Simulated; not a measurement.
Reactions of C$_{3}$H$_{7}$B$_{2}$Cl (`C=CB(C)BCl`).

Gas-phase electronic energies from the program, PBE0-D4/def2-TZVP geometries. CCSD(T)/CBS is the MP2 limit (def2-TZVPP, def2-QZVPP) plus CCSD(T) − MP2 in def2-TZVPP, frozen cores. Functionals use def2-TZVPP. B3LYP here is the variant with VWN-RPA as its local correlation; programs differ in this. One conformer a species, not always the lowest.

```tsv
reaction	B3LYP-D4 (eV)	PBE0-D4 (eV)	CCSD(T)/CBS(def2) (eV)
`C=CB(C)BCl` + `OCCO[SiH3]` → `CB([SiH3])BCl` + `C=COCCO`	1.57	1.42	1.66
`C=CB(C)BCl` + `O=C=N[SiH3]` → `O=C=NBCl` + `C=CB(C)[SiH3]`	-0.23	-0.28	-0.17
`C=CB(C)BCl` + `CC(F)S` → `CB(F)BCl` + `C=CC(C)S`	-1.62	-1.62	-1.70
`C=CB(C)BCl` + `CC(=N)Cl` → `CC(=N)BCl` + `C=CB(C)Cl`	-1.46	-1.45	-1.55
```

Largest T1 diagnostic: 0.016, for `O=C=NBCl`.

Wall times of runs on species here: CCSD(T)/def2-TZVPP single point (13 runs), 4.2 s to 14 min each. They ran on 2 to 4 threads of various AMD EPYC, Arm Neoverse and Intel Xeon processors (where recorded), plus one NVIDIA H100 GPU for one of the runs. Some shared hosts and GPUs; development build.
